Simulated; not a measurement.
Reaction (formal exchange of groups at a C–Al bond): `O[CH2][Al]([OH])[Cl]` + `[AlH2][Cl]` → `O[CH2][AlH][Cl]` + `[OH][AlH][Cl]`

Calculated with an electronic-structure code (gas phase, PBE0-D4/def2-TZVP geometries, no zero-point term in ΔE). CCSD(T)/CBS adds triple-zeta CCSD(T) − MP2 to the extrapolated MP2 energy (def2 sets, frozen cores). This one scheme is used for every species. Functionals use def2-TZVPP. Each species was taken in one conformer, which may not be the lowest.

```
         level  ΔE (eV)
       ωB97M-V    -0.02
MP2/def2-TZVPP    -0.01
```

What does CCSD(T)/CBS give? (Best estimate.)

The calculation gave: -0.02 eV. The listed levels differ from it by 0.00, 0.01 eV.

Largest T1 diagnostic among the species: 0.011.

CCSD(T)/CBS has its own doubt, a few kJ/mol and more with outer-core shells, so smaller differences from it don't rank the levels.

Wall times of runs on species here: PBE0-D4/def2-TZVP relaxation (4 runs), 1.8 to 50 s each. They ran on 2 to 4 threads of various Arm Neoverse and Intel Xeon processors (where recorded). Some shared hosts; development build.
